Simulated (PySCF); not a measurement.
**From a computed spectrum to the compound**

A species of 19 atoms with charge 0 has these harmonic modes (BP86, small Gaussian bases with core potentials, PySCF 2.14.0):

```csv
cm⁻¹,km/mol,symmetry
-24,–,a1''
20,0.0,e''
20,0.0,e''
46,0.3,a2''
50,10.0,e'
50,10.0,e'
94,0.0,a2'
178,63.7,e'
178,63.7,e'
258,28.8,a2''
270,0.0,a1'
272,0.0,e''
272,0.0,e''
294,153.7,e'
294,153.7,e'
500,0.0,a1''
514,0.0,e''
514,0.0,e''
665,26.8,e'
665,26.8,e'
700,0.0,a1'
704,0.0,a2'
714,166.4,e'
714,166.4,e'
987,0.0,a2'
988,0.1,e'
988,0.1,e'
1094,0.0,e''
1094,0.0,e''
1107,270.6,a2''
1120,1.0,e'
1120,1.0,e'
1123,0.0,a1'
1273,0.0,e''
1273,0.0,e''
1280,322.9,a2''
1374,73.9,e'
1374,73.9,e'
1377,0.0,a1'
1584,0.0,e''
1584,0.0,e''
1600,603.1,a2''
2903,206.4,e'
2903,206.4,e'
2906,0.0,a1'
3516,0.0,e''
3516,0.0,e''
3516,89.1,a2''
3518,0.0,a1'
3518,9.9,e'
3518,9.9,e'
```

(1) Which species is it, and in which structure?

Answers

(1) La(amd)3 (singlet):
```xyz
19

La    0.0000    0.0000    0.0000
N     2.2757    0.0000    1.1489
N     2.2757    0.0000   -1.1489
C     2.9560    0.0000    0.0000
H     4.0762    0.0000    0.0000
H     2.8656    0.0000    1.9849
H     2.8656    0.0000   -1.9849
N    -1.1378    1.9708    1.1489
N    -1.1378    1.9708   -1.1489
C    -1.4780    2.5600    0.0000
H    -2.0381    3.5301    0.0000
H    -1.4328    2.4817    1.9849
H    -1.4328    2.4817   -1.9849
N    -1.1378   -1.9708    1.1489
N    -1.1378   -1.9708   -1.1489
C    -1.4780   -2.5600    0.0000
H    -2.0381   -3.5301    0.0000
H    -1.4328   -2.4817    1.9849
H    -1.4328   -2.4817   -1.9849
```
 Negative wavenumbers this small are taken as noise. 
 This is one of several that fit.

Cost: the PySCF run behind this (19 atoms in its input) took 4.4 min (wall time) on 4 threads of Arm Neoverse V1. The host was shared with other jobs.
